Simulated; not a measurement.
Species: the americium ion Am4+. Configuration: [Rn] 5f5 (the NIST ground configuration). Method: Dirac Kohn-Sham, PBE, spin-unpolarised, spherical densities, finite nucleus; open shells are shared between the two j in proportion to 2j + 1; Fermi nuclear charge, rms radius 5.9048 fm; computed with a radial shooting solver on a logarithmic mesh with Libxc functionals.

X-ray form factor f0, the Fourier transform of the density (f0(0) = 91):

sin(theta)/lambda (1/angstrom)  f0 (electrons)
0.05                                    90.155
0.1                                     87.764
0.15                                    84.210
0.2                                     79.981
0.25                                    75.530
0.3                                     71.192
0.4                                     63.481
0.5                                     57.167
0.6                                     51.905
0.8                                     43.437
1                                       36.941
1.25                                    30.689
1.5                                     25.715
2                                       18.664

The run behind this needed 0.23 s of wall time on one thread (processor not recorded).
